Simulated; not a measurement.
Values are calculated unless marked as measured or tabulated.
Dispersion coefficients C6 (hartree bohr^6) between ground-configuration atoms and ions, from the Casimir-Polder integral (3/pi) of alpha_A(iw) alpha_B(iw). Code: a radial shooting solver on a logarithmic mesh with Libxc functionals. Model: scalar-relativistic Kohn-Sham, exchange-only LDA, spin-polarised, spherical densities, finite nucleus; open shells are filled with parallel spins first (spin-orbit coupling, left out, can overturn this in heavy ions); Fermi nuclear charge, rms radius of each element as measured or else 0.836 A^(1/3) + 0.57 fm. Response by self-consistent Sternheimer equations with the Hartree and adiabatic exchange-only LDA kernel, the relativistic mass of each level held fixed and spin-orbit coupling left out. For heavy and open-shell atoms this level of theory can miss by tens of per cent.

\begin{tabular}{lrrrrrr}
C6 & Sc & Nd & Rf & Ru2+ & Ho+ & Ge+ \\ \hline
Sc & 1596 &  &  &  &  &  \\
Nd & 2385 & 3593 &  &  &  &  \\
Rf & 1502 & 2235 & 1460 &  &  &  \\
Ru2+ & 202.5 & 292.9 & 220.1 & 48.64 &  &  \\
Ho+ & 912.5 & 1355 & 880.8 & 133.4 & 535.6 &  \\
Ge+ & 372.6 & 540.4 & 380.9 & 69.64 & 230.2 & 111.8 \\
\end{tabular}

Static polarisabilities (bohr^3): Sc ([Ar] 3d1 4s2) 127.0, Nd ([Xe] 4f4 6s2) 210.9, Rf ([Rn] 5f14 6d2 7s2) 127.5, Ru2+ ([Kr] 4d6) 8.959, Ho+ ([Xe] 4f11 6s1) 65.78, Ge+ ([Ar] 3d10 4s2 4p1) 19.29. The combination rule 2 Ca Cb / ((alpha_b/alpha_a) Ca + (alpha_a/alpha_b) Cb) gives 193.6 for Sc-Ru2+, against 202.5 from the integral.

Timing: 6 timed runs behind this needed 0.65 to 2.3 s of wall time each (median 1.2 s), on one thread (processor not recorded).
